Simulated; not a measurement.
Someone proposes this structure and relaxes it. C2H5NSi (intended: SMILES C[SiH2]C#N), positions of C3 and N4 exchanged.

```xyz
9

C     -1.2065     0.3209    -0.0448
Si     0.3945    -0.6388    -0.0400
C      2.6745     1.2388     0.2989
N      1.7873     0.5079     0.1670
H     -1.3152     0.8641     0.9164
H     -2.0565    -0.3805    -0.1713
H     -1.1995     1.0482    -0.8824
H      0.5374    -1.3582    -1.3143
H      0.3839    -1.6024     1.0705
```
Charge 0, spin multiplicity 1.

Q: Does this structure survive relaxation with PBE/def2-TZVP, restricted, and what comes out?

A: After 7 energy evaluations the energy has fallen by 2.61 kcal/mol and it keeps the bonding that the shown geometry already has, which is not the intended one. The end point (Cs): minimum.

Final geometry:
```xyz
9

C     -1.2056     0.3361    -0.0432
Si     0.3809    -0.6462    -0.0416
C      2.6337     1.2166     0.2940
N      1.7375     0.4561     0.1585
H     -1.3289     0.8811     0.9030
H     -2.0652    -0.3390    -0.1676
H     -1.2149     1.0623    -0.8677
H      0.6092    -1.3594    -1.3304
H      0.4532    -1.6077     1.0949
```

Another start of this set ends 5.87 kcal/mol lower at this level (the intended structure, SMILES C[SiH2]C#N; Cs). Bonds are judged by distance (1.2 times the sum of covalent radii, 1.32 for bridging hydrogen, 1.5 where pieces are held stiffly; atoms across a flat four-ring of two O, N, S or halogen bridges, and doubly bridged s-block atoms, are not joined).
